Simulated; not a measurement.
Fr I, configuration [Hg] 6p5 7s1 6d1 (not the ground configuration). All-electron calculation, scalar-relativistic Kohn-Sham, exchange-only r2SCAN, spin-polarised, spherical densities, finite nucleus; open shells are filled with parallel spins first (spin-orbit coupling, left out, can overturn this in heavy ions); meta-GGA in the generalised Kohn-Sham scheme; Fermi nuclear charge, rms radius 5.6951 fm. Program: a radial shooting solver on a logarithmic mesh with Libxc functionals.

Normalised radial functions P(r) = r R(r), r in bohr:

r,5d down,7s up,6d up
0.0005778,0.0000,0.0103,0.0000
0.0009413,0.0000,0.0145,0.0000
0.001546,0.0001,0.0200,0.0000
0.002518,0.0002,0.0262,0.0000
0.004135,0.0008,0.0317,0.0001
0.006736,0.0028,0.0327,0.0005
0.01106,0.0099,0.0226,0.0018
0.01802,0.0327,-0.0042,0.0061
0.02936,0.0966,-0.0400,0.0180
0.04821,0.2375,-0.0442,0.0443
0.07853,0.4033,0.0234,0.0750
0.129,0.2961,0.0674,0.0543
0.2101,-0.3141,-0.0543,-0.0598
0.345,-0.5459,-0.0558,-0.0973
0.562,0.4499,0.1425,0.0947
0.9156,1.1376,-0.0434,0.1676
1.503,0.6045,-0.2253,-0.1182
2.449,0.1085,0.1430,-0.4018
4.022,0.0047,0.4954,-0.4506
6.552,0.0000,0.3606,-0.3100
10.76,0.0000,0.0748,-0.1105
17.53,0.0000,0.0034,-0.0172

5d down: eigenvalue -61.666 eV, 2 radial nodes at r = 0.169, 0.470 bohr, <r> = 1.03 bohr, 90 % of the charge inside 1.52 bohr. 7s up: eigenvalue -3.123 eV, 6 radial nodes at r = 0.0170, 0.0689, 0.177, 0.392, 0.861, 2.12 bohr, <r> = 5.12 bohr, 90 % of the charge inside 7.45 bohr. 6d up: eigenvalue -0.901 eV, 3 radial nodes at r = 0.168, 0.459, 1.28 bohr, <r> = 4.89 bohr, 90 % of the charge inside 7.94 bohr.

The calculation behind this took 0.35 s of wall time on one thread (processor not recorded).
